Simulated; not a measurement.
HOZn, charge +3, singlet (set, not shown to be the ground spin state), geometry from GFN2-xTB of the parent state (such geometries of metal compounds can be far from the true shape) (a state made from the parent by changing its charge).

The program was given this input:
Input:
```yaml
crystal:
  periodic: [false, false, false]
  atoms:
    - {symbol: Zn, position_ang: [-0.27093353, -0.14930649, -0.25641287]}
    - {symbol: O, position_ang: [0.88638751, 0.38915537, 0.84414032]}
    - {symbol: H, position_ang: [1.03690579, 1.36595177, 0.93926352]}
basis:
  gaussian:
    orbitals: 6-31G
hamiltonian:
  xc: pbe
total_charge: 3
```

Problem. Predict the total energy from the program with PBE/6-31G.

Solution. -1852.3690 Eh

Problem. Estimate the number of basis functions that PBE/6-31G returns for this input, with Cartesian d functions.

Solution. 40
